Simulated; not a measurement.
Reactions of `[CH3][GeH2][C]#N`.

Program: an electronic-structure code. Geometries: PBE0-D4/def2-TZVP. ΔE: electronic, gas phase. CBS: MP2 limit from def2 TZ/QZ plus the TZ coupled-cluster correction, frozen cores. This one scheme is used for every species. DFT in def2-TZVPP. Triplets are unrestricted, without spin–orbit coupling. def2 core potentials past Kr. For Br, Ge, In outer-core shells are correlated without core-valence functions, which leaves a few kJ/mol of doubt a bond. Scalar relativity is left out up to krypton. One conformer a species, not always the lowest.

```tsv
reaction	PBE-D4 (kJ/mol)	ωB97X-V (kJ/mol)	PBE0-D4 (kJ/mol)	CCSD(T)/CBS(def2) (kJ/mol)
`[CH3][GeH2][C]#N` → `CC#N` + `[GeH2]`	181	196	191	198
`[CH3][GeH2][C]#N` + `CBBF` → `C[BH][GeH2][CH3]` + `N#CBF`	-27	-17	-24	-24
`[CH3][GeH2][C]#N` + `C[O][InH][CH3]` → `[CH3][GeH2][CH3]` + `C[O][InH][C]#N`	-11	-17	-14	-16
`[CH3][GeH2][C]#N` + H₂S → `[CH3][GeH2][SH]` + `C#N`	-20	-15	-20	-16
`[CH3][GeH2][C]#N` + `C[SiH](N)N` → `C[SiH](N)NC#N` + `[CH3][GeH3]`	39	51	42	64
`[CH3][GeH2][C]#N` + CH₃OH → `C[O][GeH2][CH3]` + `C#N`	4	1	6	1
`[CH3][GeH2][C]#N` → `C#N` + `[CH3][GeH]`	189	205	202	196
`[CH3][GeH2][C]#N` → `N=[C]1[CH2][GeH2]1`	182	220	194	223
`[CH3][GeH2][C]#N` → `[CH2]` (triplet) + `N#[C][GeH3]`	477	481	469	474
`[CH3][GeH2][C]#N` + `CB(O)Br` → `COB(C)Br` + `N#[C][GeH3]`	87	85	89	91
```

Largest T1 diagnostic: 0.017, for `C[O][InH][C]#N`.

Wall times of runs on species here (3 to 13 atoms): PBE-D4/def2-TZVPP single point (23 runs), 0.2 to 4.5 s each; PBE0-D4/def2-TZVP vibrational analysis (21 runs), 1.9 s to 5.1 min each. They ran on 2 to 4 threads of various AMD EPYC, Arm Neoverse and Intel Xeon processors (where recorded). Some hosts were shared with other jobs. The program was a development build.
